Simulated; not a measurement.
A set of 12 reactions (group exchange), with CCSD(T)/CBS values in kJ/mol:

| reaction | ΔE |
| --- | --- |
| `FC(F)(F)[SeH]` + `C=O` → `O=C[SeH]` + `FC(F)F` | -65.4 |
| `C[Si](F)(F)[SiH3]` + `CC(C)(C)C` → `CC(C)(C)C[Si](C)(F)F` + SiH₄ | -12.3 |
| `CO[SiH](N)O[SiH3]` + `CSCF` → `CO[SiH](F)O[SiH3]` + `CSCN` | -108.0 |
| `C/C=N/O` + `C[SiH](Cl)Cl` → `CC[SiH](Cl)Cl` + `C=NO` | 28.5 |
| `FC/C=C/[SiH3]` + `C#C` → `C#C/C=C\[SiH3]` + `CF` | -12.8 |
| `N[SiH2][SiH](O)F` + `O/C=C\F` → `N[SiH2][SiH2]F` + `O/C=C(\O)F` | 173.4 |
| `O[SiH2]OCF` + `CC(N)=S` → `NC(=S)[SiH2]O` + `COCF` | 154.3 |
| `FC[SiH2]F` + `[F][SnH3]` → `FC[SiH2][SnH2][F]` + H–F | 101.1 |
| `CB([SiH3])BCl` + `[AlH3]` → `[AlH2][BH]Cl` + `CB[SiH3]` | 26.5 |
| `CB1C[SiH2]1` + `CCC(C)O` → `CCC(C)(C)O` + `B1C[SiH2]1` | 34.1 |
| `C=C[SiH2]N[SiH](Cl)Cl` + `C#C` → `C#C[SiH](Cl)Cl` + `C=C[SiH2]N` | 45.8 |
| `C#CBN=C` + `F[SiH](F)Cl` → `C#C[Si](F)(F)Cl` + `BN=C` | 5.1 |

Gas-phase electronic energies from the program, PBE0-D4/def2-TZVP geometries. CCSD(T)/CBS adds triple-zeta CCSD(T) − MP2 to the extrapolated MP2 energy (def2 sets, frozen cores). This one scheme is used for every species. Double bonds are as drawn, so ΔE can hold a change between cis and trans. Functionals use def2-TZVPP. B3LYP here is the variant with VWN-RPA as its local correlation; programs differ in this. def2 core potentials past Kr. For Se, Sn outer-core shells are correlated without core-valence functions, which leaves a few kJ/mol of doubt a bond. Scalar relativity is left out up to krypton. Each species was taken in one conformer, which may not be the lowest.

(1) Give the mean, mean absolute and largest difference (level minus CCSD(T)/CBS, kJ/mol) for: PBE-D4, r2SCAN-D4, PBE0-D4, B3LYP-D4, ωB97X-V, B2PLYP, PBE0, MP2/def2-TZVPP, SCS-MP2/def2-TZVPP, CCSD(T)/def2-TZVPP, HF/def2-QZVPP, SCS-MP2/def2-QZVPP, HF/CBS(def2), MP2/CBS(def2). (An estimate is asked.)

The largest T1 diagnostic in the set is 0.017, for `NC(=S)[SiH2]O` (customary mark 0.02).

CCSD(T)/CBS is a level of theory with its own doubt, and the functionals carry their triple-zeta basis error, so these figures describe this set and don't rank the functionals.

Answers

(1) The calculation gave: 
```
             level  mean  mean absolute  largest
            PBE-D4  -3.1           10.1    -18.4
         r2SCAN-D4  -0.1            6.0    -11.1
           PBE0-D4  -1.6            7.1    -16.2
          B3LYP-D4   0.0            5.0     -9.0
           ωB97X-V   1.5            4.1    -12.4
            B2PLYP   0.7            5.3     14.1
              PBE0  -1.1            8.2    -17.6
    MP2/def2-TZVPP  -1.0            3.6     -7.3
SCS-MP2/def2-TZVPP  -0.2            3.4     14.6
CCSD(T)/def2-TZVPP  -0.6            1.9      6.3
     HF/def2-QZVPP   5.3            9.7     40.9
SCS-MP2/def2-QZVPP   0.3            3.0     12.1
      HF/CBS(def2)   5.4            9.8     41.3
     MP2/CBS(def2)  -0.4            3.3     -6.3
```

Wall-clock times of runs on species here (2 to 23 atoms): PBE-D4/def2-TZVPP single point (47 runs), 0.2 to 15 s each on 2 to 6 threads, plus one NVIDIA H100 GPU for 6 of the runs; B3LYP-D4/def2-TZVPP single point (47 runs), 0.25 to 28 s each on 2 to 6 threads, plus one NVIDIA H100 GPU for 6 of the runs; wB97X-V/def2-TZVPP single point (47 runs), 0.4 to 36 s each on 2 to 6 threads, plus one NVIDIA H100 GPU for 6 of the runs; CCSD(T)/def2-QZVPP single point (8 runs), 0.75 to 72 s each on 2 to 4 threads; PBE0-D4/def2-TZVP relaxation (47 runs), 0.76 s to 2.8 min each on 2 to 6 threads, plus one NVIDIA H100 GPU for 7 of the runs; PBE0-D4/def2-TZVP vibrational analysis (34 runs), 1.2 s to 5.3 min each on 2 to 4 threads. They ran on various AMD EPYC, Arm Neoverse and Intel Xeon processors (where recorded). Some hosts and some GPUs were shared, so the times are rough. The program was a development build.
